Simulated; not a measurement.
Input (HSE06/def2-TZVPD):

Input:
```yaml
crystal:
  periodic: [false, false, false]
  atoms:
    - {symbol: C, position_ang: [2.59185668, 0.23353234, 0.85959796]}
    - {symbol: C, position_ang: [1.33963107, 0.63465522, 0.08654331]}
    - {symbol: C, position_ang: [0.48590429, -0.57869770, -0.32598208]}
    - {symbol: C, position_ang: [-0.72759448, -0.19424485, -1.10378557]}
    - {symbol: C, position_ang: [-1.99365948, -0.00235347, -0.57158579]}
    - {symbol: C, position_ang: [-2.36340410, -0.15470936, 0.74722316]}
    - {symbol: H, position_ang: [3.18025573, 1.10773097, 1.14406005]}
    - {symbol: H, position_ang: [2.33302663, -0.30599380, 1.77389033]}
    - {symbol: H, position_ang: [3.23193730, -0.41933941, 0.26121653]}
    - {symbol: H, position_ang: [0.72411041, 1.30647641, 0.69034943]}
    - {symbol: H, position_ang: [1.61934517, 1.19658044, -0.80924864]}
    - {symbol: H, position_ang: [0.20802208, -1.13535541, 0.57261896]}
    - {symbol: H, position_ang: [1.10695735, -1.25070743, -0.92752898]}
    - {symbol: H, position_ang: [-0.59058924, -0.00064118, -2.16190201]}
    - {symbol: H, position_ang: [-2.76902149, 0.30331743, -1.26815913]}
    - {symbol: H, position_ang: [-3.38235811, 0.02065009, 1.06134568]}
    - {symbol: H, position_ang: [-1.65808991, -0.45181096, 1.51129186]}
basis:
  gaussian:
    orbitals: def2-TZVPD
hamiltonian:
  xc: {name: HSE06}
magnetization: {spin_polarized: true, initial_magnetization: 1}
output: {forces: true}
```

End of the output:

```
Atom 3 at    -0.727594    -0.194245    -1.103786 Å, force     0.061610    -0.018181     0.155049 eV/Å
Atom 4 at    -1.993659    -0.002353    -0.571586 Å, force     0.051301    -0.026781     0.054116 eV/Å
Atom 5 at    -2.363404    -0.154709     0.747223 Å, force     0.033025     0.004300    -0.105632 eV/Å
Atom 6 at     3.180256     1.107731     1.144060 Å, force     0.016491     0.028485     0.007290 eV/Å
Atom 7 at     2.333027    -0.305994     1.773890 Å, force    -0.006098    -0.015934     0.028454 eV/Å
Atom 8 at     3.231937    -0.419339     0.261217 Å, force     0.020385    -0.019075    -0.018405 eV/Å
Atom 9 at     0.724110     1.306476     0.690349 Å, force    -0.022993     0.030575     0.026044 eV/Å
Atom 10 at     1.619345     1.196580    -0.809249 Å, force     0.012467     0.021405    -0.035286 eV/Å
Atom 11 at     0.208022    -1.135355     0.572619 Å, force    -0.019837    -0.027527     0.045202 eV/Å
Atom 12 at     1.106957    -1.250707    -0.927529 Å, force     0.022114    -0.025855    -0.025095 eV/Å
Atom 13 at    -0.590589    -0.000641    -2.161902 Å, force    -0.000505     0.008787    -0.064388 eV/Å
Atom 14 at    -2.769021     0.303317    -1.268159 Å, force    -0.038168     0.014178    -0.037512 eV/Å
Atom 15 at    -3.382358     0.020650     1.061346 Å, force    -0.060494     0.012384     0.009607 eV/Å
Atom 16 at    -1.658090    -0.451811     1.511292 Å, force     0.047942    -0.021443     0.046854 eV/Å
Dipole moment:     0.099927     0.021041    -0.015531 e Å
```
